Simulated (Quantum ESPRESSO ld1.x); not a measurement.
Q: These are the eigenvalues of the occupied orbitals of an atom or ion with whole-number occupations (eV). Method: scalar-relativistic Kohn-Sham, revPBE, spin-unpolarised, spherical densities, point nucleus; computed with ld1.x of Quantum ESPRESSO 7.5.

| orbital | eigenvalue |
|---|---|
| 1s | -135886 |
| 2s | -26079.6 |
| 2p | -21113.2 |
| 3s | -6750.73 |
| 3p | -5393.96 |
| 3d | -4340.11 |
| 4s | -1816.84 |
| 4p | -1375.39 |
| 4d | -974.102 |
| 4f | -563.184 |
| 5s | -450.262 |
| 5p | -309.757 |
| 5d | -173.542 |
| 6s | -100.102 |
| 6p | -65.4147 |
| 5f | -48.8766 |

Which element is it, and in what charge state? The configuration may be excited.

A: Z = 98, californium, charge +4: Cf4+ in [Rn] 5f8. The list shows which subshells hold electrons but not how many an open one holds; the 1s level, -4993.7 hartree, gives Z - s = 99.9 by -(Z - s)^2/2, which with screening and relativity narrows Z to a few neighbours, and the depths of the outer levels then fix element, charge and occupations together.

Timing: the run behind this took 0.87 s (wall time) on one thread of Intel Xeon at 2.6 GHz. The host was shared with other jobs.
